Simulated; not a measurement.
Np, 93 electrons, occupied as [Rn] 5f4 6d3 (not the ground configuration). Method: Dirac Kohn-Sham, PBEsol, spin-unpolarised, spherical densities, finite nucleus; open shells fill j = l - 1/2 first; Fermi nuclear charge, rms radius 5.7436 fm; computed with a radial shooting solver on a logarithmic mesh with Libxc functionals.

Normalised radial functions P(r) = r R(r) (large component), r in bohr:

r           5d3/2    6p1/2    6p3/2
0.002706   0.0007   0.0293   0.0073
0.003727   0.0014   0.0406   0.0128
0.005173   0.0030   0.0569   0.0221
0.007124   0.0065   0.0787   0.0366
0.009811   0.0137   0.1068   0.0585
0.01362    0.0292   0.1397   0.0894
0.01876    0.0597   0.1677   0.1246
0.02604    0.1181   0.1738   0.1536
0.03586    0.2135   0.1307   0.1506
0.04938    0.3455   0.0186   0.0861
0.06855    0.4735  -0.1441  -0.0519
0.0944     0.4769  -0.2425  -0.1908
0.13       0.2183  -0.1362  -0.1893
0.1805    -0.3043   0.1719   0.0419
0.2485    -0.6959   0.3390   0.2879
0.345     -0.4457   0.0386   0.1740
0.4751     0.4194  -0.4313  -0.2646
0.6543     1.1681  -0.3832  -0.4389
0.9083     1.1676   0.3027   0.0287
1.251      0.6526   0.8723   0.6589
1.736      0.2060   0.8435   0.8550
2.391      0.0362   0.4619   0.5943
3.293      0.0030   0.1516   0.2561
4.571      0.0001   0.0267   0.0645
6.295      0.0000   0.0023   0.0090
8.669      0.0000   0.0001   0.0006
12.03      0.0000   0.0000   0.0000

5d3/2: eigenvalue -107.08 eV, 2 radial nodes at r = 0.151, 0.413 bohr, <r> = 0.847 bohr, 90 % of the charge inside 1.23 bohr. 6p1/2: eigenvalue -29.257 eV, 4 radial nodes at r = 0.0514, 0.152, 0.354, 0.800 bohr, <r> = 1.62 bohr, 90 % of the charge inside 2.34 bohr. 6p3/2: eigenvalue -19.826 eV, 4 radial nodes at r = 0.0615, 0.172, 0.395, 0.896 bohr, <r> = 1.87 bohr, 90 % of the charge inside 2.72 bohr.

Cost: the run behind this took 0.27 s (wall time) on one thread (processor not recorded).
